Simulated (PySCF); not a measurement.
Finite-field polarisability of Cl (chlorine, neutral)

[Ne] 3s2 3p5, 2P determinant. Calculation: PySCF 2.14, in aug-cc-pCVTZ-DK; scalar relativity by spin-free X2C-1e. Frozen: [Ne]. Energy changes in a uniform field (μhartree):

```csv
axis,F (au),HF,MP2,CCSD,CCSD(T)
x,0.0039,-97.749,-100.067,-99.697,-100.226
x,0.0078,-391.052,-400.339,-398.862,-400.980
y,0.0037,-99.355,-102.666,-102.216,-102.990
y,0.0074,-397.550,-410.818,-409.018,-412.121
```

By symmetry the remaining axis equals y.

Question: Derive α along x at CCSD(T) from the two fields.

Answer: With ΔE = −αF²/2 − γF⁴/24, α = −(16 ΔE(F) − ΔE(2F))/(6F²) = 13.18 bohr³.

Question: And the mean polarisability at each level?

Answer: The components xx, yy, zz at CCSD(T) are 13.18, 15.04, 15.04, the third axis being equal by symmetry to one of the two computed. Means: HF 13.96, MP2 14.38, CCSD 14.32, CCSD(T) 14.42 bohr³. Reference: 14.6 ± 0.1 bohr³ (recommended; Schwerdtfeger and Nagle, table of static dipole polarizabilities (2023 update)).
